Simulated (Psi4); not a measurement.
C$_{5}$H$_{13}$O$_{2}$Si, doublet, at a GFN2-xTB geometry.

Input for Psi4:
```
memory 2 GB

molecule mol {
0 2
C     3.058462    0.289109    1.247192
C     2.242422    0.657093    0.016203
O     0.926686    0.224248    0.186663
Si   -0.302328    0.124535   -0.899899
C     0.123094   -0.960464   -2.403280
O    -1.484392   -0.683110   -0.119579
C    -1.912359   -0.530636    1.199595
C    -2.615878    0.801456    1.417581
H     4.084228    0.627599    1.129050
H     2.628144    0.755236    2.129992
H     3.052867   -0.788896    1.387903
H     2.676410    0.192000   -0.877940
H     2.250262    1.744886   -0.131610
H     0.504510   -1.925041   -2.071923
H    -0.750687   -1.137556   -3.018467
H     0.880050   -0.488960   -3.021792
H    -1.054049   -0.610716    1.876463
H    -2.600457   -1.359328    1.401041
H    -2.985190    0.868389    2.437320
H    -1.916768    1.613120    1.231283
H    -3.449513    0.897332    0.726850
}

set {
  basis 3-21g
  reference uks
}

energy('b3lyp')
print_variables()
```

### Question
Predict the nuclear repulsion energy from B3LYP/3-21G in Psi4.

### Answer
480.4406 Eh

### Question
What dipole moment does B3LYP/3-21G give?

### Answer
1.27 D

### Question
Estimate the number of basis functions that B3LYP/3-21G returns for this input.

### Answer
102

### Question
Estimate the total energy that B3LYP/3-21G returns for this input.

### Answer
-634.911301 Ha

These values belong to the state on which the SCF converged, which isn't shown to be the lowest.

### Question
Roughly what does it cost on one core?

### Answer
very roughly 50 core-seconds.
